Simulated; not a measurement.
Ideal-gas functions of GeH$_{4}$OSi (`[SiH3][O][GeH]`) at 500 K and 1 bar, from a frequency run at PBE0-D4/def2-TZVP.

Molar mass 120.73 g/mol, point group Cs (symmetry number 1), electronic degeneracy 1, moments of inertia 13.687, 237.69, 245.456 u Å². Harmonic wavenumbers (cm⁻¹, unscaled): 86, 116, 197, 510, 719, 723, 780, 951, 955, 973, 1003, 1882, 2203, 2230, 2231.

Use S(trans) = R[1.5 ln M + 2.5 ln T − 1.1517]; rotational temperatures θ = 24.2544 K / I; S(rot) = R[ln(√π/σ · √(T³/θAθBθC)) + 1.5]; for each mode x = 1.438777 ν̃/T, S = R[x/(eˣ − 1) − ln(1 − e⁻ˣ)] and H = RT x/(eˣ − 1); 1 cm⁻¹ = 0.0119627 kJ/mol; R = 8.31446 J/(mol·K).

Question: By hand: the entropy, in J/(mol·K).

Answer: Translation 179.4. Rotation: θ = 1.7721, 0.102, 0.0988 K, giving 111.5. Vibration, mode by mode: 19.95, 17.48, 13.14, 5.83, 3.61, 3.58, 3.14, 2.13, 2.11, 2.03, 1.90, 0.24, 0.11, 0.10, 0.10, in all 75.4. Electronic 0.0. Sum 366.3 J/(mol·K).

Question: By hand: H − E and G − E in kJ/mol, counted from the electronic energy.

Answer: Zero-point energy ½ × 15559 × 0.0119627 = 93.1; thermal vibration 18.9; translation, rotation and pV give 4 RT = 16.6. H − E = 128.6 kJ/mol, and G − E = 128.6 − 500 × 366.3/1000 = -54.6 kJ/mol.

Vibration gives 21 % of the entropy, 37.4 J/(mol·K) of it from the modes under 150 cm⁻¹: soft modes count most, and the harmonic formula is weakest for them.

Wall-clock times of runs on this molecule (7 atoms): PBE0-D4/def2-TZVP relaxation, 17 s; PBE0-D4/def2-TZVP vibrational analysis, 73 s. They ran on 2 threads (processor not recorded). The program was a development build.
